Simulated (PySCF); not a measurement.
NICS in isomers of C8H11P.

Probes without a nucleus sit at each ring's centroid and 1 Å off its mean plane on both sides; NICS is minus the shielding there, NICSzz its component along the normal. Level: GIAO PBE0/pcSseg-1 (PySCF, non-relativistic, gas phase) on the PBE0-D3(BJ)/def2-SVP geometries, one conformer each. Atom numbers follow the mapped SMILES.

**Question.** Order these rings by mean NICS(1)zz, lowest (most negative) first (ppm).
A. ring P4–C5–C6–C7–C8 in `[CH:1]#[C:2][CH2:3][P:4]1[CH2:5][CH2:6][CH:7]=[C:8]1[CH3:9]`
B. ring C2–C3–P4 in `[CH3:1][C:2]1=[CH:3][P:4]1[C:5]1=[CH:6][CH2:7][CH2:8][CH2:9]1`
C. ring C4–C5–C6–C7–C8–P9 in `[CH3:1][CH:2]([CH3:3])[c:4]1[cH:5][cH:6][cH:7][cH:8][p:9]1`
D. ring C3–C4–P5–C6–C8 in `[CH2:1]=[CH:2][c:3]1[cH:4][pH:5][c:6]([CH3:7])[c:8]1[CH3:9]`
E. ring C4–C5–C6–C7–C8–C9 in `[CH3:1][P:2]([CH3:3])[c:4]1[cH:5][cH:6][cH:7][cH:8][cH:9]1`
F. ring P3–C4–C5–C6–C8–C9 in `[CH2:1]=[CH:2][P:3]1[CH:4]=[CH:5][CH:6]([CH3:7])[CH:8]=[CH:9]1`

**Answer.** E (-27.9), C (-25.8), B (-18.5), D (-10.8), A (-3.3), F (2.0).

```
           SMILES                                                           ring  NICS(0)  NICS(1)  NICS(1)zz   HOMA  rms pucker (Å)  ring atoms with four or more neighbours
    CP(C)c1ccccc1               6-membered carbocycle; formal bonds all aromatic     -8.2    -11.3      -27.9   0.98            0.01                                        0
    CC(C)c1ccccp1              6-membered ring with P; formal bonds all aromatic     -7.4    -10.5      -25.8   0.90            0.00                                        0
  CC1=CP1C1=CCCC1        3-membered ring with P; formal bonds 1 double, 2 single    -24.7     -7.6      -18.5  -1.19            0.00                                        0
C=Cc1c[pH]c(C)c1C  5-membered ring with P; bonds drawn aromatic by RDKit's count     -4.7     -6.1      -10.8   0.06            0.05                                        0
    C#CCP1CCC=C1C        5-membered ring with P; formal bonds 1 double, 4 single     -2.7     -3.3       -3.3      –            0.10                                        2
 C=CP1C=CC(C)C=C1        6-membered ring with P; formal bonds 2 double, 4 single      0.5     -1.3        2.0      –            0.11                                        1
```

NICS(0) gives another order. The isotropic NICS(1) gives the same order. Over the 4 rings with a HOMA value its correlation coefficient with NICS(1)zz is -0.58. HOMA uses Krygowski's 1993 parameters; it is left out where a ring has a four-coordinate atom, a triple bond, no multiple bond or a kind of bond without parameters. NICS(1) and NICS(1)zz are means over the two faces.

Time and hardware: 6 timed runs behind this (PBE0/pcSseg-1 NMR shielding; inputs of 20 atoms) took 39 to 72 s of wall time each (median 42 s), on one thread of Arm Neoverse V1 or Arm Neoverse V2 (where recorded). Some hosts were shared with other jobs, which can slow a run.
